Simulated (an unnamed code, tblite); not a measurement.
Forces on C₂₀H₂₈B at its PBE-D4/def2-SVP geometry. Charge 0, multiplicity 2.

The xTB rows come from tblite. Correlated methods freeze 21 core orbitals. Single mean-field runs in def2-TZVP are fitted with def2-universal-jkfit.

GFN2-xTB (tblite), largest force 1.20 eV/Å:

```xyz
49
positions Å, forces eV/Å
B    -2.680    0.482    2.101    0.178   -0.338    1.136
C     0.999   -0.584    3.234   -0.146   -0.016    0.157
C    -2.207    2.208    0.164   -0.073    0.225   -0.174
C    -2.692   -0.168   -0.468   -0.152   -0.180   -0.335
C    -0.269   -0.470    0.327    0.063    0.201    0.138
C    -1.130   -1.444   -1.948   -0.360   -0.168   -0.073
C    -0.649    1.006   -1.472   -0.230   -0.201   -0.178
C     1.118   -2.091   -1.187    0.219   -0.339    0.134
C     0.007    1.041    0.786   -0.070   -0.478    0.074
C     2.425    0.879    1.718    0.239    0.199    0.167
C     1.708    0.330   -0.672    0.193   -0.302   -0.061
C     1.979   -1.514    1.077    0.130   -0.420   -0.063
C     0.886   -0.327   -2.968    0.085    0.007   -0.250
C    -2.879    0.904    0.613   -0.512    0.081    0.143
C     2.131   -0.537    2.260   -0.120   -0.025    0.195
C    -0.752    1.917   -0.240    0.363   -0.055    0.065
C    -1.219   -0.320   -0.907    0.526    0.256    0.290
C     1.139   -0.997   -0.109   -0.405    0.562   -0.071
C     0.315   -1.645   -2.410    0.024    0.062   -0.024
C     0.834    0.767   -1.887   -0.050    0.157    0.276
C     1.519    1.259    0.539   -0.326    0.097   -0.274
H    -2.528    1.331    2.964   -0.151   -0.732   -0.718
H    -2.842   -0.676    2.450    0.123    0.998   -0.280
H     0.449   -1.522    3.409    0.470    0.789   -0.165
H     0.848    0.238    3.951    0.137   -0.679   -0.611
H    -2.227    2.960    0.980    0.035   -0.434   -0.391
H    -2.739    2.655   -0.705    0.267   -0.272    0.394
H    -3.060   -1.153   -0.109    0.196    0.538   -0.118
H    -3.288    0.084   -1.375    0.286   -0.056    0.453
H    -0.717   -1.098    1.123    0.261    0.417   -0.420
H    -1.527   -2.391   -1.521    0.266    0.477   -0.184
H    -1.789   -1.184   -2.805    0.391   -0.091    0.387
H    -1.229    1.379   -2.345    0.314   -0.158    0.440
H     0.687   -3.028   -0.770    0.154    0.511   -0.221
H     2.168   -2.326   -1.469   -0.523    0.173    0.076
H    -0.289    1.247    1.835    0.146   -0.206   -0.610
H     2.318    1.625    2.534   -0.041   -0.401   -0.417
H     3.483    0.933    1.381   -0.531   -0.079    0.111
H     2.770    0.234   -0.988   -0.533    0.083    0.148
H     1.549   -2.475    1.434    0.156    0.545   -0.132
H     2.990   -1.758    0.681   -0.458    0.186    0.205
H     0.305   -0.008   -3.861    0.236   -0.164    0.497
H     1.934   -0.480   -3.307   -0.519    0.056    0.242
H    -3.988    1.090    0.747    0.531   -0.010   -0.387
H     3.046   -0.861    2.824   -0.316    0.122   -0.217
H    -0.224    2.881   -0.399   -0.270   -0.393    0.047
H     0.354   -2.431   -3.195   -0.011    0.338    0.325
H     1.245    1.719   -2.290   -0.166   -0.421    0.137
H     1.719    2.318    0.274   -0.025   -0.463    0.137
```

PBE0-D4/def2-TZVP (unnamed code), largest force 0.59 eV/Å:

```
B -0.009 -0.042 0.134
C -0.111 -0.041 0.207
C -0.018 0.138 -0.012
C -0.051 -0.139 -0.121
C -0.040 -0.037 0.060
C -0.153 -0.052 -0.012
C -0.160 -0.050 -0.056
C 0.090 -0.122 0.070
C -0.045 -0.016 0.105
C 0.076 0.100 0.069
C 0.122 -0.131 0.040
C 0.024 -0.175 -0.051
C 0.050 0.018 -0.135
C -0.219 0.047 0.023
C 0.319 -0.060 0.032
C 0.183 0.045 -0.050
C 0.135 0.089 0.030
C -0.064 0.148 -0.049
C -0.005 -0.092 -0.060
C 0.023 0.136 0.040
C -0.072 0.119 -0.150
H -0.045 -0.319 -0.334
H 0.068 0.436 -0.140
H 0.295 0.508 -0.091
H 0.074 -0.444 -0.386
H 0.018 -0.365 -0.363
H 0.232 -0.226 0.395
H 0.175 0.451 -0.147
H 0.266 -0.093 0.417
H 0.202 0.292 -0.370
H 0.197 0.422 -0.186
H 0.303 -0.101 0.381
H 0.264 -0.165 0.394
H 0.176 0.428 -0.194
H -0.465 0.121 0.122
H 0.146 -0.087 -0.501
H 0.024 -0.354 -0.375
H -0.483 -0.049 0.146
H -0.477 0.046 0.141
H 0.178 0.450 -0.152
H -0.446 0.131 0.182
H 0.248 -0.144 0.417
H -0.471 0.066 0.171
H 0.415 -0.054 -0.120
H -0.434 0.148 -0.261
H -0.236 -0.438 0.082
H -0.017 0.361 0.359
H -0.183 -0.430 0.173
H -0.099 -0.477 0.126
```

B2PLYP/def2-TZVP (unnamed code), largest force 0.67 eV/Å:

```
B -0.058 -0.100 0.395
C -0.257 -0.065 0.400
C -0.132 0.366 -0.016
C -0.245 -0.267 -0.207
C -0.153 -0.245 0.238
C -0.342 -0.197 -0.109
C -0.276 0.057 -0.246
C 0.202 -0.357 0.072
C -0.095 0.114 0.390
C 0.260 0.250 0.177
C 0.363 -0.126 -0.033
C 0.136 -0.401 -0.034
C 0.146 0.041 -0.397
C -0.424 0.062 0.142
C 0.471 -0.123 0.179
C 0.246 0.295 -0.087
C 0.066 0.046 -0.007
C -0.023 0.078 -0.042
C 0.003 -0.271 -0.237
C 0.125 0.335 -0.092
C 0.016 0.353 -0.174
H -0.065 -0.408 -0.418
H 0.080 0.556 -0.171
H 0.336 0.573 -0.087
H 0.086 -0.509 -0.423
H 0.012 -0.378 -0.399
H 0.244 -0.231 0.429
H 0.173 0.480 -0.163
H 0.272 -0.102 0.448
H 0.218 0.299 -0.402
H 0.203 0.441 -0.206
H 0.318 -0.118 0.399
H 0.273 -0.165 0.406
H 0.192 0.444 -0.211
H -0.495 0.118 0.124
H 0.170 -0.083 -0.553
H 0.036 -0.372 -0.400
H -0.511 -0.046 0.163
H -0.490 0.052 0.144
H 0.197 0.471 -0.158
H -0.469 0.135 0.203
H 0.274 -0.154 0.433
H -0.502 0.072 0.169
H 0.432 -0.053 -0.140
H -0.458 0.157 -0.274
H -0.259 -0.456 0.085
H -0.017 0.381 0.376
H -0.188 -0.447 0.173
H -0.093 -0.503 0.140
```

Time and hardware: 3 timed runs behind this (inputs of 49 atoms), on 1 to 2 threads of AMD EPYC 7R13, plus one NVIDIA H100 GPU for 2 of the runs. Among them: PBE0-D4/def2-TZVP single point in the unnamed code, 20 s on one NVIDIA H100 GPU, with 2 threads. The hosts and some GPUs were shared, so the times are rough. The unnamed code was a development build.
